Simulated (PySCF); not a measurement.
Question: Give a PBE0-D3(BJ)/def2-SVP geometry of `CCC[C@]12CC[C@H](CC1)O2`.

Answer: 
```xyz
26
C9H16O angstrom
C      3.542   -0.225   -0.135
C      2.073   -0.426   -0.471
C      1.144    0.347    0.454
C     -0.324    0.170    0.148
C     -0.896   -1.253    0.341
C     -2.379   -0.951    0.648
C     -2.386    0.583    0.558
C     -2.295    1.017   -0.913
C     -0.812    0.710   -1.214
O     -1.110    0.931    1.066
H      3.765   -0.553    0.892
H      3.825    0.838   -0.207
H      4.196   -0.790   -0.816
H      1.889   -0.123   -1.516
H      1.829   -1.502   -0.423
H      1.313    0.042    1.501
H      1.374    1.426    0.405
H     -0.753   -1.888   -0.545
H     -0.399   -1.744    1.191
H     -2.653   -1.277    1.661
H     -3.080   -1.420   -0.058
H     -3.171    1.080    1.143
H     -2.999    0.474   -1.560
H     -2.510    2.091   -1.009
H     -0.672   -0.014   -2.030
H     -0.255    1.622   -1.475
```

Orientation and origin are arbitrary. Atoms count from 1 in this order. The 5-membered ring C4–C5–C6–C7–O10 has internal angles of 97.7° to 102.7°; it is puckered, 0.24 Å rms from its mean plane, widest ring torsion 57°. The 9 C–C bonds span 1.510 Å (C3–C4, drawn single) to 1.545 Å (C4–C5, drawn single), a spread of 0.035 Å. Of the pairs four or more bonds apart, C5···H15 is among the closest relative to their van der Waals radii: 2.84 Å, 98 % of the sum of Bondi's values. The 5-membered ring C4–C9–C8–C7–O10 has internal angles of 97.7° to 102.7° (sum 505°, against 540° for a flat polygon); it is puckered, 0.24 Å rms from its mean plane, widest ring torsion 57°.

Bonds between heavy atoms (Å): C1–C2 1.520, C2–C3 1.522, C3–C4 1.510, C4–C5 1.545, C5–C6 1.544, C6–C7 1.536, C7–C8 1.536, C8–C9 1.544, C7–O10 1.417, C4–C9 1.545, C4–O10 1.428.

The calculation used PySCF, PBE0-D3(BJ)/def2-SVP geometry optimisation, gas phase.

Point group: Cs (every atom within 0.08 Å of its image). PBE0-D3(BJ)/def2-SVP frequencies: not computed here. The numbers are those of one conformer (C1–C2–C3–C4 180°, C2–C3–C4–C5 65°).

Rough CPU time on one thread of a shared machine: about 2.3 min. These figures are those of the optimisation.

Cost: the PBE0-D3(BJ)/def2-SVP geometry optimisation behind this (26 atoms in its input) took 2.3 min on one thread (processor not recorded).
